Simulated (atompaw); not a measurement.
**indium (In) PAW (atompaw): all-electron and pseudo phase curves**

| Item | Value |
| --- | --- |
| Element | In (Z = 49) |
| Generator | atompaw 4.2.0.5 |
| Type | PAW |
| Functional | PBE |
| Relativity | scalar-relativistic |
| Frozen core | [Kr] 4d10 |
| Valence charge | 3 |
| Reference configuration | 5s1 5p0 (charge +2) |
| Partial waves | 5s (bound): rc 2.55 bohr; 5s channel at -0.55 Ry: rc 2.55 bohr; 5p (bound, empty): rc 2.00 bohr; 5p channel at 3.3 Ry: rc 2.55 bohr; 5d channel at 0.1 Ry: rc 2.55 bohr; 5d channel at 2.19 Ry: rc 2.55 bohr |
| Local potential | bessel scheme, radius 2.20 bohr |
| Core correction | smooth core density matched at 1.35 bohr |
| Augmentation charge | gaussian compensation charge, radius 2.15 bohr; PAW radius 2.55 bohr; waves and projectors: custom rrkj gramschmidtortho |

The phase is arctan(r·u′/u) with u = r·R(r), unwrapped; energies in Ry, scanned from -4 to 5 Ry. A pole is an energy at which the radial function vanishes at the test radius. The pseudo phase is shifted by a multiple of π to meet the all-electron one at the reference energy, and phase errors are pseudo minus all-electron; the curves can meet again beyond the range given. Levels narrower than the energy grid can be missing from the lists of poles.

**Question.** For each channel, where are the poles, and over which energies does the pseudopotential scatter like the atom?

**Answer.**

| channel | radius (bohr) | reference energy (Ry) | poles, all-electron | poles, pseudo | unbroken range about the reference energy with phases within 0.05 rad | phase error 1 Ry above the reference energy (rad) |
| --- | --- | --- | --- | --- | --- | --- |
| s | 2.57 | -1.74 | -0.19 | -0.19, 4.18 | below 2.3 | -0.000 |
| p | 2.57 | -1.19 | 1.10 | 1.09 | below 4.8 | -0.001 |
| d | 2.57 | 0.10 | -2.58, 3.44 | 3.10, 4.65 | -1.9 to 3.2 | -0.006 |

Phases in the s channel:

```tsv
E (Ry)	all-electron	pseudo
-4.00	1.263	1.262
-3.76	1.237	1.236
-3.52	1.203	1.202
-3.28	1.158	1.157
-3.04	1.094	1.094
-2.80	0.999	0.998
-2.56	0.840	0.840
-2.32	0.548	0.548
-2.08	0.013	0.012
-1.84	-0.623	-0.623
-1.60	-1.025	-1.025
-1.36	-1.238	-1.238
-1.12	-1.361	-1.361
-0.88	-1.441	-1.441
-0.64	-1.497	-1.497
-0.40	-1.540	-1.540
-0.16	-1.574	-1.574
0.08	-1.604	-1.604
0.32	-1.630	-1.630
0.56	-1.654	-1.655
0.80	-1.677	-1.679
1.04	-1.701	-1.703
1.28	-1.726	-1.729
1.52	-1.752	-1.759
1.76	-1.782	-1.794
2.00	-1.817	-1.838
2.24	-1.860	-1.898
2.48	-1.915	-1.991
2.72	-1.989	-2.158
2.96	-2.094	-2.543
3.20	-2.257	-3.440
3.44	-2.523	-4.170
3.68	-2.948	-4.463
3.92	-3.464	-4.610
4.16	-3.865	-4.707
4.40	-4.112	-4.788
4.64	-4.263	-4.870
4.88	-4.361	-4.972
```

The atompaw run behind this needed 2.3 s on one thread (processor not recorded).
